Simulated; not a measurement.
Results of a calculation; reference values are marked as such.
Pr3+, 56 electrons, occupied as [Kr] 4d10 4f2 5s1.5 5p6 6p0.5 (fractional occupations, a model configuration).

Level of theory: scalar-relativistic Kohn-Sham, SCAN, spin-polarised, spherical densities, finite nucleus; open shells are filled with parallel spins first (spin-orbit coupling, left out, can overturn this in heavy ions); meta-GGA in the generalised Kohn-Sham scheme; Fermi nuclear charge, rms radius 4.8919 fm (a radial shooting solver on a logarithmic mesh with Libxc functionals).

Energy parts (eV):
| part | energy |
|---|---|
| total | -251329.26 |
| kinetic | 266927.48 |
| electron-nucleus | -607826.07 |
| Hartree | 95440.19 |
| exchange-correlation | -5870.85 |

Orbitals (lengths in bohr, moments of r in powers of bohr; r(90%) holds 90 % of the orbital's charge):
| orbital | occ. | eigenvalue (eV) | <1/r> | r(90%) | <r^2> |
|---|---|---|---|---|---|
| 1s up | 1 | -41913.56 | 64.68 | 0.0435 | 0.0007898 |
| 1s down | 1 | -41913.49 | 64.68 | 0.0435 | 0.0007898 |
| 2s up | 1 | -6792.254 | 14.95 | 0.159 | 0.01252 |
| 2s down | 1 | -6792.187 | 14.95 | 0.159 | 0.01252 |
| 2p up | 3 | -6077.054 | 14.11 | 0.147 | 0.01001 |
| 2p down | 3 | -6076.983 | 14.11 | 0.147 | 0.01001 |
| 3s up | 1 | -1502.079 | 5.446 | 0.399 | 0.08446 |
| 3s down | 1 | -1501.330 | 5.448 | 0.399 | 0.08439 |
| 3p up | 3 | -1273.808 | 5.143 | 0.405 | 0.08463 |
| 3p down | 3 | -1273.024 | 5.145 | 0.404 | 0.08455 |
| 3d up | 5 | -953.9147 | 4.871 | 0.387 | 0.07225 |
| 3d down | 5 | -953.2479 | 4.874 | 0.386 | 0.07216 |
| 4s up | 1 | -330.3095 | 2.266 | 0.891 | 0.4353 |
| 4s down | 1 | -328.2632 | 2.266 | 0.891 | 0.4352 |
| 4p up | 3 | -255.1525 | 2.092 | 0.956 | 0.4914 |
| 4p down | 3 | -253.0500 | 2.092 | 0.955 | 0.4909 |
| 4d up | 5 | -147.4626 | 1.829 | 1.09 | 0.6062 |
| 4d down | 5 | -145.1897 | 1.830 | 1.08 | 0.6053 |
| 4f up | 2 | -33.9302 | 1.304 | 1.67 | 1.244 |
| 5s up | 1 | -70.7142 | 0.9093 | 2.07 | 2.364 |
| 5s down | 0.5 | -68.8662 | 0.8953 | 2.11 | 2.430 |
| 5p up | 3 | -51.1447 | 0.7939 | 2.37 | 3.045 |
| 5p down | 3 | -49.6952 | 0.7800 | 2.40 | 3.126 |
| 6p up | 0.5 | -17.7010 | 0.3246 | 5.44 | 16.72 |

The highest occupied level is 6p up at -17.701 eV. Summed over all electrons, <r^2> = 44.30 bohr^2, which gives a Langevin (diamagnetic) susceptibility term of -35.1 x 10^-6 cm^3/mol.

Empty levels of this run are not shown, since the potential may be unsettled where no density lies.

Time and hardware: the run behind this needed 0.32 s of wall time on one thread (processor not recorded).
